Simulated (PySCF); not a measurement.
Method: PBE-D3(BJ)/def2-TZVP // PBE-D3(BJ)/def2-SVP (PySCF). Isolated molecules, 0 K electronic values unless said otherwise. One relaxed conformer stands for a flexible species; it need not be the lowest. 

Reference species: [Hf(NH2)(N(CH3)2)3] (neutral, multiplicity 1).

The charge on the central atom (Mulliken) comes out as 0.88 e and the HOMO is -4.61 eV. The coordination number comes out as 7.

Changed species: [Hf(NH2)4] (0 of 4 NH2 replaced by N(CH3)2; the reference has 3 of 4 NH2 replaced by N(CH3)2).

### Question
Predict the effect on the charge on the central atom (Mulliken), HOMO and coordination number.

### Answer
the charge on the central atom (Mulliken) rises by 0.33 e, to 1.21 e; the HOMO drops by 0.66 eV, to -5.27 eV; the coordination number falls by 3, to 4.
